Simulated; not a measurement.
System: C3H8BS (charge 0, doublet). It need not be the lowest isomer of its formula. 
Geometry from a B3LYP-D3(BJ)/def2-TZVP optimisation:
SMILES: [CH2]B(C)SC
```xyz
13

C     -1.9890     1.0266    -0.1437
B     -0.8580     0.0245     0.0051
C     -1.0725    -1.5150     0.2542
S      0.7862     0.7587    -0.1299
C      1.9511    -0.6229     0.0794
H     -1.8317     2.0865    -0.3154
H     -3.0329     0.7345    -0.0859
H     -2.1294    -1.7814     0.3081
H     -0.6187    -2.1184    -0.5384
H     -0.6006    -1.8418     1.1863
H      2.9573    -0.2166     0.0037
H      1.8239    -1.0872     1.0553
H      1.8055    -1.3687    -0.6996
```
Charge 0, spin multiplicity 2.

Wanted: atomisation energy (electronic, to ground-state atoms), in kcal/mol. Correlated levels leave the core frozen unless marked. Open shells are spin-unrestricted. Spin-orbit coupling is left out. No relativistic terms. The coupled-cluster limit lacks core correlation, which all-electron functionals hold. CBS(X,Y): correlation extrapolated as X^-3; Hartree-Fock from the larger set.

| level | program | atomisation energy (kcal/mol) |
|---|---|---|
| HSE06-D4/def2-TZVPD | unnamed code + dftd4 | 1191.1 |
| CAM-B3LYP/def2-TZVPD | unnamed code | … |
| CCSD(T)/CBS(cc-pV(T+d)Z,cc-pV(Q+d)Z) | unnamed code | … |

### Question
Fill in the missing entries.

### Answer

- CAM-B3LYP/def2-TZVPD, atomisation energy (kcal/mol): 1178.1
- CCSD(T)/CBS(cc-pV(T+d)Z,cc-pV(Q+d)Z), atomisation energy (kcal/mol): 1174.8
